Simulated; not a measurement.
Reactions of C₃H₈BF (`CBCCF`).

Program: an electronic-structure code. Geometries: PBE0-D4/def2-TZVP. ΔE: electronic, gas phase. CCSD(T)/CBS is the MP2 limit (def2-TZVPP, def2-QZVPP) plus CCSD(T) − MP2 in def2-TZVPP, frozen cores. This one scheme is used for every species, atoms too. DFT in def2-TZVPP. B3LYP here is the variant with VWN-RPA as its local correlation; programs differ in this. Open shells (•) are unrestricted, without spin–orbit coupling. Spin–orbit coupling would lower the free atoms: a little for B, C, F. Each species was taken in one conformer, which may not be the lowest.

```json
{"reaction": "`CBCCF` + CH₃OH → `COCCF` + `BC`", "PBE0-D4 (kcal/mol)": "20.1", "B3LYP-D4 (kcal/mol)": "18.3", "HF/CBS(def2) (kcal/mol)": "16.4"}
{"reaction": "`CBCCF` + H₂ → `CBCC` + H–F", "PBE0-D4 (kcal/mol)": "-22.2", "B3LYP-D4 (kcal/mol)": "-20.6", "HF/CBS(def2) (kcal/mol)": "-21.9"}
{"reaction": "`CBCCF` + `NBN` → `CBNBN` + `CCF`", "PBE0-D4 (kcal/mol)": "-28.9", "B3LYP-D4 (kcal/mol)": "-29.9", "HF/CBS(def2) (kcal/mol)": "-30.4"}
{"reaction": "`CBCCF` + `C=C(O)S` → `C=C(O)SCF` + `CBC`", "PBE0-D4 (kcal/mol)": "-1.0", "B3LYP-D4 (kcal/mol)": "-1.3", "HF/CBS(def2) (kcal/mol)": "2.2"}
{"reaction": "`CBCCF` → B• + 3 C• + F• + 8 H•", "PBE0-D4 (kcal/mol)": "1205.7", "B3LYP-D4 (kcal/mol)": "1200.6", "HF/CBS(def2) (kcal/mol)": "915.3"}
{"reaction": "`CBCCF` + `NCF` → `CBNCF` + `CCF`", "PBE0-D4 (kcal/mol)": "-31.1", "B3LYP-D4 (kcal/mol)": "-32.0", "HF/CBS(def2) (kcal/mol)": "-32.4"}
{"reaction": "`CBCCF` + H₂O → `CBCCO` + H–F", "PBE0-D4 (kcal/mol)": "2.2", "B3LYP-D4 (kcal/mol)": "3.2", "HF/CBS(def2) (kcal/mol)": "4.4"}
{"reaction": "`CBCCF` + H₂S → `FCCBS` + CH₄", "PBE0-D4 (kcal/mol)": "-23.0", "B3LYP-D4 (kcal/mol)": "-22.9", "HF/CBS(def2) (kcal/mol)": "-20.5"}
{"reaction": "`CBCCF` + `C=N` → `N=CBCCF` + CH₄", "PBE0-D4 (kcal/mol)": "-0.7", "B3LYP-D4 (kcal/mol)": "-1.5", "HF/CBS(def2) (kcal/mol)": "-0.2"}
{"reaction": "`CBCCF` + `OCF` → `FCCOCF` + `BC`", "PBE0-D4 (kcal/mol)": "20.8", "B3LYP-D4 (kcal/mol)": "19.1", "HF/CBS(def2) (kcal/mol)": "16.2"}
```

Give the CCSD(T)/CBS values in the same order. (Estimate.)

The calculation gave: 19.9, -23.4, -29.7, -0.3, 1195.2, -31.6, 1.8, -22.6, -1.2, 20.2 kcal/mol.

Largest T1 diagnostic: 0.014, for B•.

Wall-clock times of runs on species here (2 to 14 atoms): PBE0-D4/def2-TZVPP single point (24 runs), 0.05 to 4.2 s each on 2 to 4 threads; CCSD(T)/def2-QZVPP single point (8 runs), 0.15 to 87 s each on 2 threads, plus one NVIDIA H100 GPU for one of the runs; MP2/def2-QZVPP single point (16 runs), 4.3 to 48 s each on 2 to 4 threads; PBE0-D4/def2-TZVP vibrational analysis (20 runs), 0.15 s to 5.5 min each on 2 to 4 threads. They ran on various AMD EPYC, Arm Neoverse and Intel Xeon processors (where recorded). Some hosts and some GPUs were shared, and the program was a development build.
